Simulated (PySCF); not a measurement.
Al2(mu-OH)2(H)4 (Al2H6O2), SMILES [OH][AlH2].[OH][AlH2] (of the two monomers; the molecule is their bridged dimer), neutral, multiplicity 1.

Coordinates come from a TPSSh-D3(BJ)/def2-SVP optimisation. The geometry has at least one imaginary mode, so it is a saddle point at that level. The isomer is the one that the SMILES or the coordinates give; other isomers of the formula were not compared.

Two levels are set side by side: PBE/def2-TZVP (PySCF) and CAM-B3LYP/def2-TZVP (PySCF). Same geometry, gas phase. Differences are taken from unrounded values.

```csv
quantity,CAM-B3LYP,PBE,PBE minus CAM-B3LYP
orbital gap (eV),9.35,5.02,-4.33
highest occupied level (eV),-9.11,-6.40,2.71
lowest empty level (eV),0.24,-1.38,-1.62
mean polarisability (bohr³),57.9,61.6,3.7
```

PBE's occupied levels lie high since its potential decays too fast outside the molecule; exact exchange lowers them and widens the gap. Loosely held outer electrons make PBE densities more polarisable. Differences between two approximate levels are no errors against the true value.

Rough cost on one machine, each run with all the roots and properties that it gave: CAM-B3LYP against PBE within a factor of 2.
